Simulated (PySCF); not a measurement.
C$_{4}$H$_{13}$N$_{2}$Si (SMILES CC(C)(C)N[SiH2][NH]), doublet, geometry from GFN2-xTB. Base run: PySCF with B3LYP/STO-3G.

PySCF was given this input:
```python
from pyscf import gto, scf, dft

mol = gto.M(
    atom='''
C    -1.43929946   -0.60210120   -1.25874826
C    -1.11452609    0.20299093   -0.00210525
C    -1.97587689    1.47610705    0.02691534
C    -1.42085974   -0.63418313    1.25117763
N     0.26488671    0.60490912   -0.02862849
Si    1.65063037   -0.40958775   -0.38545330
N     2.72299624   -0.15477223    0.86701315
H    -1.14453952   -0.04278405   -2.14260525
H    -0.90836043   -1.54938180   -1.25735933
H    -2.50650997   -0.80396194   -1.30865345
H    -3.03191333    1.21875563    0.02313012
H    -1.76524936    2.05933086    0.92126911
H    -1.76120123    2.08994003   -0.84471760
H    -0.80785869   -1.53149875    1.25260894
H    -2.47017268   -0.91815535    1.27051360
H    -1.19386753   -0.06451951    2.14963564
H     0.45383763    1.28877014    0.69041255
H     1.23426674   -1.81697012   -0.24123353
H     1.90490639   -0.13726150   -1.80647459
H     3.67602941    0.13412487    0.71769085
''',
    basis='sto-3g',
    spin=1,
    verbose=4,
)

mf = dft.UKS(mol)
mf.xc = 'b3lyp'
mf.kernel()
mo_i, mo_e, stable_i, stable_e = mf.stability(internal=True, external=False, return_status=True, nroots=6, tol=1e-6)
print('internally stable:', stable_i, ' externally stable:', stable_e)
if not stable_i:
    umf = mf.copy()
    umf.scf_summary = {}
    umf.kernel(umf.make_rdm1(mo_i, mf.mo_occ))
```

The bond that is stretched is that between atoms 14 and 4. A test that says stable can miss a lower solution.

Each row names what was changed in the base input (with any setting that the change needs).

```csv
change,ΔE vs base (kcal/mol),<S^2>,E after following the instability (Eh),<S^2> there,stability test says
base,0.000,0.753,-,-,internally stable (external not tested)
bond × 1.25,20.47,0.753,-,-,internally stable (external not tested)
bond × 1.5,59.59,0.753,-,-,internally stable (external not tested)
bond × 1.8,105.6,0.753,-552.32429,0.88,internal instability
bond × 2.2,152.3,0.753,-552.27859,1.54,internal instability
bond × 3.0,142.5,1.749,-,-,internally stable (external not tested)
```

On stretching, the SCF can end on different states; <S^2> shows the spin contamination of each.
